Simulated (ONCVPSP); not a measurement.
## How hard is this Lr (Z = 103) ONCV potential?

```
Element                 : Lr (Z = 103)
Generator               : ONCVPSP 4.0.1
Type                    : optimised norm-conserving Vanderbilt (ONCV)
Functional              : PBE
Relativity              : scalar-relativistic
Frozen core             : [Xe] 4f14 5d10
Valence charge          : 25
Reference configuration : 5f13 6s2 6p6 6d1 7s2 7p1
Partial waves           : 6s+7s: rc 2.20 bohr, ncon 3, nbas 7, qcut 4.1 1/bohr, 2 projectors; 6p+7p: rc 1.95 bohr, ncon 4, nbas 9, qcut 6.7 1/bohr, 2 projectors; 6d: rc 3.45 bohr, ncon 4, nbas 9, qcut 5 1/bohr, 3 projectors, debl 0.5 Ha; 5f: rc 1.35 bohr, ncon 3, nbas 8, qcut 14.9 1/bohr, 2 projectors, debl 2 Ha
Local potential         : polynomial inside 0.95 bohr (lpopt 5, dvloc0 2 Ha)
Core correction         : Teter function, fcfact 4, rcfact 1.35
```

Question: For each optimised wave give the share of its norm inside rc, the residual kinetic energy above qcut (Ha) and the cutoffs (Ha) for errors of 10, 1, 0.1 and 0.01 mHa per electron.

Answer:

```csv
wave,norm inside rc,residual KE,10 mHa,1 mHa,0.1 mHa,0.01 mHa
6s,0.990,8.0e-06,4.4,5.7,6.8,8.0
7s,0.166,2.3e-04,3.5,5.1,15.5,40.5
6p,0.847,4.3e-06,10.3,15.6,18.8,21.8
7p,0.029,1.0e-06,4.1,11.3,16.5,19.7
6d,0.813,9.0e-09,5.3,7.1,8.6,9.9
d projector 2,0.254,4.1e-08,5.4,7.3,8.9,10.2
d projector 3,0.258,9.2e-08,5.7,7.6,9.2,10.5
5f,0.846,7.8e-09,64.7,76.3,86.0,93.9
f projector 2,0.081,6.3e-09,57.5,71.3,82.5,91.8
```

The occupied waves need 76 Ha and 86 Ha for 1 and 0.1 mHa. Note: ghosts flagged at negative energy: s at -243.0 eV, p at -85.6 eV, d at -453.6 eV; no localised positive-energy state flagged. A true bound ghost makes a file unfit for plane-wave use.

Timing: the ONCVPSP run behind this needed 7.7 s of wall time on one thread (processor not recorded).
